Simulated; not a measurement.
Problem. Species: the lawrencium ion Lr+. Configuration: [Rn] 5f14 7s2. Calculated with a radial shooting solver on a logarithmic mesh with Libxc functionals: Dirac Kohn-Sham, revPBE, spin-unpolarised, spherical densities, finite nucleus; Fermi nuclear charge, rms radius 5.95 fm (estimated from 0.836 A^(1/3) + 0.57 fm).

Spin-orbit splittings of the eigenvalues, e(l+1/2) - e(l-1/2), with zeta = 2 splitting/(2l+1) and mean radii in bohr:

| shell | occ. | splitting (eV) | zeta (eV) | <r> j=l-1/2 | <r> j=l+1/2 |
|---|---|---|---|---|---|
| 2p | 6 | 6830 | 4553 | 0.03733 | 0.04918 |
| 3p | 6 | 1619 | 1080 | 0.1149 | 0.1361 |
| 3d | 10 | 303.5 | 121.4 | 0.1165 | 0.1225 |
| 4p | 6 | 445.4 | 296.9 | 0.2620 | 0.3018 |
| 4d | 10 | 77.61 | 31.04 | 0.2947 | 0.3058 |
| 4f | 14 | ? | ? | 0.2873 | 0.2926 |
| 5p | 6 | 118.2 | 78.79 | 0.5501 | 0.6330 |
| 5d | 10 | 17.30 | 6.919 | 0.6869 | 0.7148 |
| 5f | 14 | 2.654 | 0.7582 | 0.9749 | 1.010 |
| 6p | 6 | 18.47 | 12.31 | 1.301 | 1.582 |

Estimate the 4f splitting.

Solution. 21.94 eV (zeta = 6.267 eV).

The run behind this took 0.31 s of wall time on one thread (processor not recorded).
